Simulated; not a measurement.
Compare A (`C=COBO`) with its isomer B (`BC(=O)OC`).

Isolated molecules relaxed with PBE0-D4/def2-TZVP; ΔE leaves out vibrations. CBS: MP2 limit from def2 TZ/QZ plus the TZ coupled-cluster correction, frozen cores. Functionals use def2-TZVPP. One conformer a species, not always the lowest.

A:

Z-matrix (Å, degrees):
```
C
C 1 1.324
H 1 1.081 2 119.4
H 1 1.083 2 122.2 3 179.6
O 2 1.358 1 125.7 3 -179.1
H 2 1.085 1 122.3 3 -1.5
B 5 1.362 2 123.8 1 -42.5
O 7 1.354 5 116.1 2 172.0
H 7 1.199 5 121.2 2 -9.1
H 8 0.958 7 112.6 5 177.4
```

B:

Z-matrix (Å, degrees):
```
C
O 1 1.431
H 1 1.090 2 110.5
H 1 1.087 2 105.7 3 119.6
H 1 1.090 2 110.5 3 -120.7
C 2 1.326 1 115.7 3 60.5
O 6 1.213 2 124.6 1 0.0
B 6 1.558 2 122.9 1 -180.0
H 8 1.191 6 119.0 2 93.6
H 8 1.191 6 119.0 2 -93.8
```

Q: Which isomer does CCSD(T)/CBS put lower? Give the gap. (Best estimate.)

A: the program gave: A, by 266.9 kJ/mol.

Q: Give E(B) − E(A) in kJ/mol with MP2/def2-TZVPP, BLYP-D4, CCSD(T)/def2-TZVPP, B2PLYP, r2SCAN-D4, HF/def2-TZVPP, LDA (SPW92). (Estimate.)

A: the program gave: MP2/def2-TZVPP 267.5, BLYP-D4 242.9, CCSD(T)/def2-TZVPP 262.0, B2PLYP 257.1, r2SCAN-D4 250.6, HF/def2-TZVPP 256.7, LDA (SPW92) 260.5. None reverses the order clearly.

Q: Does the order hold for the free energy at 298.15 K (harmonic terms from PBE0-D4)? (Estimate.)

A: the program gave: Yes: G(B) − G(A) = +256.8 kJ/mol, for one conformer each.

Largest T1 diagnostic: 0.018.

From PBE to PBE0 (25 % exact exchange), in def2-TZVPP and without D4, E(B) − E(A) moves by +12.4 kJ/mol. Leaving LDA and LC-ωPBE aside and taking each functional with its dispersion term where it has one, the values, not all of them listed here, spread over 31.8 kJ/mol, from revPBE-D4 to BHLYP-D4. LDA lies +19.5 kJ/mol from PBE without D4.

Wall-clock times of runs on species here (10 atoms): BLYP-D4/def2-TZVPP single point (2 runs), 1.9 to 2.5 s each; PBE-D4/def2-TZVPP single point (2 runs), 2.3 to 3.1 s each; BHLYP-D4/def2-TZVPP single point (2 runs), 3.6 s each; LC-wPBE/def2-TZVPP single point (2 runs), 3 to 4.3 s each; PBE0-D4/def2-TZVP relaxation (2 runs), 33 to 35 s each; PBE0-D4/def2-TZVP vibrational analysis (2 runs), 2.3 to 2.6 min each. They ran on 2 threads of Arm Neoverse V2 or Intel Xeon Platinum 8488C. The hosts were shared with other jobs. The program was a development build.
